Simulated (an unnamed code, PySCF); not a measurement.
This triplet is an excited state, 1.63 eV above the relaxed singlet at the level frozen-core CCSD(T)/cc-pVTZ // B3LYP-D3(BJ)/def2-TZVP (unnamed code).

B3LYP has the VWN-RPA correlation part, as in Gaussian. 

Calculation: B3LYP-D3(BJ)/def2-TZVP run with PySCF 2.14.0.

```python
import json, numpy as np
from pyscf import gto, dft
from fastk import lowrank_exchange
atoms = """
C     -0.675673     0.044841    -0.012342
Si     0.977234    -0.771223    -0.486188
Cl     2.676966     0.146015     0.279429
H     -0.793181     0.035017     1.071957
H     -1.485288    -0.524621    -0.468895
H     -0.700060     1.069972    -0.383959
"""
def scf(charge, spin, dm0=None):
    mol = gto.M(atom=atoms, basis='def2-tzvp', ecp={}, charge=charge, spin=spin, verbose=4, max_memory=1680)
    mf = dft.KS(mol, xc='b3lyp').density_fit(auxbasis="def2-universal-jkfit")
    mf.disp = 'd3bj'
    mf.grids.level = 3
    mf.conv_tol = 1e-8
    mf.max_cycle = 60
    mf.kernel(dm0)
    if not mf.converged:
        mf = mf.newton().run(mf.mo_coeff, mf.mo_occ).undo_soscf()
    return mf
mf = scf(0, 2)
lowrank_exchange(mf)  # same exchange matrices as the stock routine, built faster for response steps
mo, _, stable, _ = mf.stability(return_status=True)
if not stable:
    mf.kernel(mf.make_rdm1(mo, mf.mo_occ))
e, occ = np.ravel(mf.mo_energy), np.ravel(mf.mo_occ)
ev = 27.211386245988
occupied, empty = np.sort(e[occ > 0]) * ev, np.sort(e[occ == 0]) * ev
print("highest occupied levels (eV):", np.round(occupied[-6:], 3))
print("lowest empty levels (eV):", np.round(empty[:6], 3))
res = dict(converged=bool(mf.converged), energy=mf.e_tot, dispersion=float(mf.get_dispersion()) if mf.do_disp() else 0.0, nlc=bool(mf.do_nlc()), nao=mf.mol.nao, cycles=mf.cycles,
           occupied=occupied[-8:].tolist(), empty=empty[:8].tolist(), dipole=mf.dip_moment().tolist(), s2=float(mf.spin_square()[0]),
           mulliken=mf.mulliken_pop(verbose=3)[1].tolist(), meta_lowdin=mf.mulliken_meta(verbose=3)[1].tolist())
res["spin_pop"] = mf.mulliken_spin_pop(verbose=3)[1].tolist()
json.dump(res, open("result.json", "w"))
```

Output (fastk is a local helper that only speeds up exchange builds; the second block of atomic charges is the meta-Löwdin one):

```
nuclear repulsion = 125.720088906384
number of shells = 49
number of NR pGTOs = 196
number of NR cGTOs = 123
basis = def2-tzvp
ecp = {}

******** <class 'pyscf.df.df_jk.DFUKS'> ********
method = DFUKS
initial guess = minao
damping factor = 0
level_shift factor = 0
DIIS = <class 'pyscf.scf.diis.CDIIS'>
diis_start_cycle = 1
diis_space = 8
diis_damp = 0
SCF conv_tol = 1e-08
SCF conv_tol_grad = None
SCF max_cycles = 60
direct_scf = False
number electrons alpha = 21  beta = 19
XC library pyscf.dft.libxc version 7.1.2
    S. Lehtola, C. Steigemann, M. J. T. Oliveira, and M. A. L. Marques,  SoftwareX 7, 1–5 (2018)
XC functionals = b3lyp
    P. J. Stephens, F. J. Devlin, C. F. Chabalowski, and M. J. Frisch,  J. Phys. Chem. 98, 11623 (1994)
radial grids:
    Treutler-Ahlrichs [JCP 102, 346 (1995); DOI:10.1063/1.469408] (M4) radial grids

becke partition: Becke, JCP 88, 2547 (1988); DOI:10.1063/1.454033
grids dens level: 3
symmetrized grids: False
small_rho_cutoff = 0
tot grids = 81608
******** <class 'pyscf.df.df.DF'> ********
auxbasis = def2-universal-jkfit
Calc dispersion correction with DFTD3.
Parameters: xc=b3lyp, version=d3bj, atm=False
init E= -789.70539323
  alpha nocc = 21  HOMO = -0.112659472949886  LUMO = -0.015458341523579
  beta  nocc = 19  HOMO = -0.38050400056133  LUMO = -0.222840902071479

WARN: HOMO -0.112659472949886 >= LUMO -0.222840902071479

cycle= 1 E= -789.598997094077  delta_E= 0.106  |g|= 0.266  |ddm|= 1.48
  alpha nocc = 21  HOMO = -0.179018918574911  LUMO = 0.0252887008215878
  beta  nocc = 19  HOMO = -0.291662524994099  LUMO = -0.157132737603117
  HOMO = -0.179018918575  LUMO = -0.157132737603  gap/eV = 0.59555
cycle= 2 E= -789.569911144307  delta_E= 0.0291  |g|= 0.354  |ddm|= 0.563
  alpha nocc = 21  HOMO = -0.165193319451774  LUMO = 0.0258813311312863
  beta  nocc = 19  HOMO = -0.33368844054945  LUMO = -0.147995750990919
  HOMO = -0.165193319452  LUMO = -0.147995750991  gap/eV = 0.46797
cycle= 3 E= -789.638442465416  delta_E= -0.0685  |g|= 0.0278  |ddm|= 0.319
  alpha nocc = 21  HOMO = -0.171014882236516  LUMO = 0.0244851539798209
  beta  nocc = 19  HOMO = -0.33572581814345  LUMO = -0.149182095592074
  HOMO = -0.171014882237  LUMO = -0.149182095592  gap/eV = 0.59410
cycle= 4 E= -789.638856957166  delta_E= -0.000414  |g|= 0.0125  |ddm|= 0.0476
  alpha nocc = 21  HOMO = -0.169577013521341  LUMO = 0.0262436980601144
  beta  nocc = 19  HOMO = -0.335073600630755  LUMO = -0.14545494370935
  HOMO = -0.169577013521  LUMO = -0.145454943709  gap/eV = 0.65639
cycle= 5 E= -789.638955077403  delta_E= -9.81e-05  |g|= 0.00457  |ddm|= 0.0151
  alpha nocc = 21  HOMO = -0.170203396284645  LUMO = 0.0260652742226953
  beta  nocc = 19  HOMO = -0.334414613409866  LUMO = -0.145309124750984
  HOMO = -0.170203396285  LUMO = -0.145309124751  gap/eV = 0.67741
cycle= 6 E= -789.638968789059  delta_E= -1.37e-05  |g|= 0.00241  |ddm|= 0.00752
  alpha nocc = 21  HOMO = -0.170289012163551  LUMO = 0.0260670511429818
  beta  nocc = 19  HOMO = -0.334776107109302  LUMO = -0.14515696230669
  HOMO = -0.170289012164  LUMO = -0.145156962307  gap/eV = 0.68388
cycle= 7 E= -789.638972335192  delta_E= -3.55e-06  |g|= 0.000472  |ddm|= 0.0026
  alpha nocc = 21  HOMO = -0.170319459584245  LUMO = 0.0261104420277834
  beta  nocc = 19  HOMO = -0.334679587133971  LUMO = -0.145080434777963
  HOMO = -0.170319459584  LUMO = -0.145080434778  gap/eV = 0.68679
cycle= 8 E= -789.638972660666  delta_E= -3.25e-07  |g|= 0.000152  |ddm|= 0.0014
  alpha nocc = 21  HOMO = -0.170333720699826  LUMO = 0.0260998969272016
  beta  nocc = 19  HOMO = -0.334728662448261  LUMO = -0.145075117635013
  HOMO = -0.1703337207  LUMO = -0.145075117635  gap/eV = 0.68732
cycle= 9 E= -789.638972683921  delta_E= -2.33e-08  |g|= 6.4e-05  |ddm|= 0.000303
  alpha nocc = 21  HOMO = -0.170330629028133  LUMO = 0.0261078984685542
  beta  nocc = 19  HOMO = -0.334719293248243  LUMO = -0.14507263515107
  HOMO = -0.170330629028  LUMO = -0.145072635151  gap/eV = 0.68731
cycle= 10 E= -789.638972687258  delta_E= -3.34e-09  |g|= 1.82e-05  |ddm|= 0.000105
  alpha nocc = 21  HOMO = -0.170334274098405  LUMO = 0.0261056657403227
  beta  nocc = 19  HOMO = -0.334718696514494  LUMO = -0.145075584915674
  HOMO = -0.170334274098  LUMO = -0.145075584916  gap/eV = 0.68732
Extra cycle  E= -789.638972687336  delta_E= -7.84e-11  |g|= 1.77e-05  |ddm|= 3.1e-05
converged SCF energy = -789.638972687336  <S^2> = 2.0026543  2S+1 = 3.001769
uhf_internal: lowest eigs of H = [0.23318849 0.27600325 0.27925955]
<class 'pyscf.df.df_jk.DFUKS'> wavefunction is stable in the internal stability analysis
highest occupied levels (eV): [-9.458 -9.388 -9.12  -9.108 -7.175 -4.635]
lowest empty levels (eV): [-3.948 -1.466  0.087  0.49   0.71   0.822]
Calc dispersion correction with DFTD3.
Parameters: xc=b3lyp, version=d3bj, atm=False
Dipole moment(X, Y, Z, Debye): -1.98181, -0.02603, -0.14834
 ** Mulliken atomic charges   ( Nelec_alpha | Nelec_beta ) **
charge of  0C =     -0.40356  (     3.27658      3.12699 )
charge of  1Si =      0.21017  (     7.72365      6.06618 )
charge of  2Cl =     -0.22451  (     8.68874      8.53578 )
charge of  3H =      0.14269  (     0.43929      0.41802 )
charge of  4H =      0.13254  (     0.43244      0.43502 )
charge of  5H =      0.14267  (     0.43931      0.41802 )
 ** Mulliken pop alpha/beta on meta-lowdin orthogonal AOs **
 ** Mulliken atomic charges   ( Nelec_alpha | Nelec_beta ) **
charge of  0C =     -0.52896  (     3.33672      3.19224 )
charge of  1Si =      0.35746  (     7.64534      5.99719 )
charge of  2Cl =     -0.25036  (     8.70707      8.54329 )
charge of  3H =      0.13969  (     0.44248      0.41783 )
charge of  4H =      0.14250  (     0.42588      0.43162 )
charge of  5H =      0.13966  (     0.44251      0.41783 )
 ** Mulliken Spin Density (per atom)  **
spin density of  0 C =      0.14959
spin density of  1 Si =      1.65747
spin density of  2 Cl =      0.15296
spin density of  3 H =      0.02127
spin density of  4 H =     -0.00258
spin density of  5 H =      0.02129
```

Cost: very roughly 80 core-seconds.
